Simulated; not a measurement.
`O[SiH2]CS` + `C#CSS` → `SC[SiH2]SS` + `C#CO`  (formal exchange of groups at the Si–O bond)

Program: an electronic-structure code. Geometries: PBE0-D4/def2-TZVP. ΔE: electronic, gas phase. CBS: MP2 limit from def2 TZ/QZ plus the TZ coupled-cluster correction, frozen cores. This one scheme is used for every species. Functionals use def2-TZVPP. B3LYP here is the variant with VWN-RPA as its local correlation; programs differ in this. One conformer a species, not always the lowest.

`O[SiH2]CS`:

Cartesian coordinates in Å:
```
O -1.342 -1.408 0.095
Si -0.656 -0.187 -0.765
C 0.265 0.959 0.400
S 1.456 -0.019 1.364
H -0.768 -1.789 0.766
H -1.762 0.501 -1.474
H 0.342 -0.690 -1.753
H -0.427 1.373 1.138
H 0.762 1.797 -0.093
H 2.129 -0.536 0.321
```

`C#CSS`:

Cartesian coordinates in Å:
```
C 1.318 -0.874 0.856
C 0.600 0.043 0.546
S -0.317 1.391 0.154
S -2.005 0.603 -0.713
H 1.945 -1.689 1.131
H -1.541 0.527 -1.975
```

`SC[SiH2]SS`:

```xyz
11

S     0.542   -1.616    2.119
C     0.710   -1.153    0.377
Si   -0.151    0.497    0.104
S    -0.196    0.816   -2.019
S    -1.068    2.686   -1.952
H     1.423   -2.630    2.124
H     0.272   -1.916   -0.270
H     1.764   -1.030    0.117
H    -1.541    0.456    0.626
H     0.599    1.596    0.757
H    -2.355    2.293   -1.983
```

`C#CO`:

Cartesian coordinates in Å:
```
C -0.182 0.322 1.049
C 0.064 0.124 -0.106
O 0.356 -0.018 -1.366
H -0.403 0.491 2.075
H 0.166 -0.919 -1.653
```

```json
{"level": "PBE-D4", "ΔE (kJ/mol)": "93.9", "difference from CCSD(T)/CBS": "-13.0"}
{"level": "r2SCAN-D4", "ΔE (kJ/mol)": "105.4", "difference from CCSD(T)/CBS": "-1.5"}
{"level": "PBE0-D4", "ΔE (kJ/mol)": "92.0", "difference from CCSD(T)/CBS": "-14.9"}
{"level": "B3LYP-D4", "ΔE (kJ/mol)": "103.6", "difference from CCSD(T)/CBS": "-3.3"}
{"level": "ωB97X-V", "ΔE (kJ/mol)": "96.7", "difference from CCSD(T)/CBS": "-10.2"}
{"level": "ωB97M-V", "ΔE (kJ/mol)": "100.2", "difference from CCSD(T)/CBS": "-6.7"}
{"level": "B2PLYP", "ΔE (kJ/mol)": "109.5", "difference from CCSD(T)/CBS": "2.6"}
{"level": "PBE", "ΔE (kJ/mol)": "95.2", "difference from CCSD(T)/CBS": "-11.7"}
{"level": "r2SCAN", "ΔE (kJ/mol)": "106.0", "difference from CCSD(T)/CBS": "-0.9"}
{"level": "HF/def2-TZVPP", "ΔE (kJ/mol)": "101.4", "difference from CCSD(T)/CBS": "-5.5"}
{"level": "MP2/def2-TZVPP", "ΔE (kJ/mol)": "113.4", "difference from CCSD(T)/CBS": "6.5"}
{"level": "SCS-MP2/def2-TZVPP", "ΔE (kJ/mol)": "112.9", "difference from CCSD(T)/CBS": "6.0"}
{"level": "HF/def2-QZVPP", "ΔE (kJ/mol)": "102.5", "difference from CCSD(T)/CBS": "-4.4"}
{"level": "MP2/def2-QZVPP", "ΔE (kJ/mol)": "114.0", "difference from CCSD(T)/CBS": "7.1"}
{"level": "SCS-MP2/def2-QZVPP", "ΔE (kJ/mol)": "113.3", "difference from CCSD(T)/CBS": "6.4"}
{"level": "MP2/CBS(def2)", "ΔE (kJ/mol)": "113.9", "difference from CCSD(T)/CBS": "7.0"}
{"level": "CCSD(T)/CBS", "ΔE (kJ/mol)": "106.9", "difference from CCSD(T)/CBS": "0"}
```

Largest T1 diagnostic among the species: 0.014.

In def2-TZVPP, CCSD(T) changes the Hartree–Fock value by +4.9 kJ/mol (the triples alone add +1.3 kJ/mol) and MP2 changes it by +12.0 kJ/mol.

CCSD(T)/CBS has its own doubt, a few kJ/mol and more with outer-core shells, so smaller differences from it don't rank the levels.

Wall times of runs on species here (5 to 11 atoms): PBE-D4/def2-TZVPP single point (4 runs), 0.5 to 3.5 s each; B3LYP-D4/def2-TZVPP single point (4 runs), 0.65 to 7 s each; wB97X-V/def2-TZVPP single point (4 runs), 1.1 to 11 s each; MP2/def2-QZVPP single point (3 runs), 19 to 28 s each; PBE0-D4/def2-TZVP relaxation (4 runs), 3.5 to 75 s each; PBE0-D4/def2-TZVP vibrational analysis (3 runs), 10 s to 2.3 min each. They ran on 2 to 4 threads of various AMD EPYC and Arm Neoverse processors. The hosts were shared, so the times are rough. The program was a development build.
